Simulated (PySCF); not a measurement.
Finite-field polarisability of At (astatine, neutral)

[Xe] 4f14 5d10 6s2 6p5, 2P determinant. All numbers are calculated (PySCF 2.14, scalar relativity through the core potential, in aug-cc-pwCVDZ-PP with ECP60MDF). Frozen: 5s2 5p6 5d10. Energy changes in a uniform field (μhartree):

| axis | F (au) | HF | MP2 | CCSD | CCSD(T) |
| --- | --- | --- | --- | --- | --- |
| x | 0.0025 | -101.738 | -102.526 | -102.938 | -103.195 |
| x | 0.005 | -407.009 | -410.170 | -411.821 | -412.852 |
| y | 0.0023 | -102.404 | -104.441 | -105.215 | -105.658 |
| y | 0.0046 | -409.729 | -417.891 | -420.987 | -422.764 |

By symmetry the remaining axis equals y.

(1) Derive α along x at CCSD(T) from the two fields.

(2) And the mean polarisability at each level?

Spin-orbit coupling, absent here, splits the open shell strongly.

A double-zeta set is small for polarisabilities.

Results:

(1) With ΔE = −αF²/2 − γF⁴/24, α = −(16 ΔE(F) − ΔE(2F))/(6F²) = 33.02 bohr³.

(2) The components xx, yy, zz at CCSD(T) are 33.02, 39.94, 39.94, the third axis being equal by symmetry to one of the two computed. Means: HF 36.66, MP2 37.26, CCSD 37.50, CCSD(T) 37.64 bohr³. Reference: 42 ± 4 bohr³ (recommended; Schwerdtfeger and Nagle, table of static dipole polarizabilities (2023 update)).
